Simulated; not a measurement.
Species: Rf. Configuration: [Rn] 5f14 6d1 7s2 7d1 (not the ground configuration).

Method: scalar-relativistic Kohn-Sham, BLYP, spin-unpolarised, spherical densities, point nucleus; computed with a radial shooting solver on a logarithmic mesh with Libxc functionals.

Energy parts (eV):
part                       energy
total                 -1048350.19
kinetic                1322878.99
electron-nucleus      -2736387.29
Hartree                 381340.83
exchange-correlation    -16182.73

Orbitals (lengths in bohr, moments of r in powers of bohr; <r^-3> diverges for s and p1/2):
| orbital | occ. | eigenvalue (eV) | <r> | <r^-3> |
|---|---|---|---|---|
| 1s | 2 | -158334.5 | 0.01118 | - |
| 2s | 2 | -31118.40 | 0.04696 | - |
| 2p | 6 | -24416.60 | 0.04576 | 81850 |
| 3s | 2 | -8155.842 | 0.1218 | - |
| 3p | 6 | -6348.195 | 0.1295 | 20870 |
| 3d | 10 | -5094.364 | 0.1187 | 2028 |
| 4s | 2 | -2226.444 | 0.2609 | - |
| 4p | 6 | -1640.615 | 0.2876 | 5846 |
| 4d | 10 | -1162.774 | 0.2970 | 529.7 |
| 4f | 14 | -692.1723 | 0.2851 | 123.3 |
| 5s | 2 | -531.6783 | 0.5240 | - |
| 5p | 6 | -341.7078 | 0.5997 | 1563 |
| 5d | 10 | -174.7350 | 0.6881 | 120.5 |
| 6s | 2 | -83.0975 | 1.138 | - |
| 6p | 6 | -38.7247 | 1.455 | 241.8 |
| 5f | 14 | -22.7962 | 0.9407 | 16.35 |
| 7s | 2 | -9.7308 | 3.039 | - |
| 6d | 1 | -6.5336 | 2.473 | 7.135 |
| 7d | 1 | -0.5759 | 11.27 | 0.2314 |

The highest occupied level is 7d at -0.576 eV. Summed over all electrons, <r^2> = 216.3 bohr^2, which gives a Langevin (diamagnetic) susceptibility term of -171 x 10^-6 cm^3/mol.

Cost: the calculation behind this took 0.35 s of wall time on one thread (processor not recorded).
